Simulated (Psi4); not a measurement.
Someone meant to run CCSD/3-21G (Psi4) on disiloxane (H6OSi2), singlet, at a GFN2-xTB geometry.

The Psi4 input:
```
memory 2 GB

molecule mol {
0 1
Si    1.585546   -0.294653    0.093054
O    -0.003746   -0.028984   -0.031880
Si   -1.584141    0.305515   -0.081085
H     1.996361   -0.923911   -1.160282
H     2.222422    1.006205    0.290415
H     1.777237   -1.176698    1.242699
H    -2.213758   -0.474707    0.982498
H    -2.047572   -0.094735   -1.407977
H    -1.724385    1.743647    0.140125
symmetry d2h
}

set {
  basis 3-21g
  reference rhf
}

energy('ccsd')
print_variables()
```

It wrote (shortened):

```
Traceback (most recent call last):
  File "psi4", line 375, in <module>
  File "<string>", line 15, in <module>
  File "site-packages/psi4/driver/molutil.py", line 288, in geometry

RuntimeError:
Fatal Error: User specified point group (D2h) is not a subgroup of the highest detected point group (C1). If this is because the symmetry increased, try to start the calculation again from the last geometry, after checking any symmetry-dependent input, such as DOCC.
The most recent 5 function calls were:

psi::PsiException::PsiException(std::__cxx11::basic_string<char, std::char_traits<char>, std::allocator<char> >, char const*, int)
psi::Molecule::update_geometry()

Printing out the relevant lines from the Psithon --> Python processed input file:
    from psi4.driver.wrapper_database import database, db, DB_RGT, DB_RXN
    from psi4.driver.wrapper_autofrag import auto_fragments
    psi4_io = core.IOManager.shared_object()
    core.set_memory_bytes(2000000000)

--> mol = geometry("""
    0 1
    Si    1.585546   -0.294653    0.093054
    O    -0.003746   -0.028984   -0.031880
    Si   -1.584141    0.305515   -0.081085
    H     1.996361   -0.923911   -1.160282

!----------------------------------------------------------------------------------!
!                                                                                  !
! Fatal Error: User specified point group (D2h) is not a subgroup of the highest   !
!     detected point group (C1). If this is because the symmetry increased, try to !
!     start the calculation again from the last geometry, after checking any       !
!     symmetry-dependent input, such as DOCC.                                      !
! The most recent 5 function calls were:                                           !
! psi::PsiException::PsiException(std::__cxx11::basic_string<char,                 !
!     std::char_traits<char>, std::allocator<char> >, char const*, int)            !
! psi::Molecule::update_geometry()                                                 !
!                                                                                  !
!----------------------------------------------------------------------------------!
```

Question: Find the mistake and give the fix.

Answer: A point group was forced that the molecule lacks. The program stops before any SCF cycle: `Fatal Error: User specified point group (D2h) is not a subgroup of the highest`. Mend: drop the line.
```diff
-symmetry d2h
 }
```
The mended run converges to -653.04922 Eh.
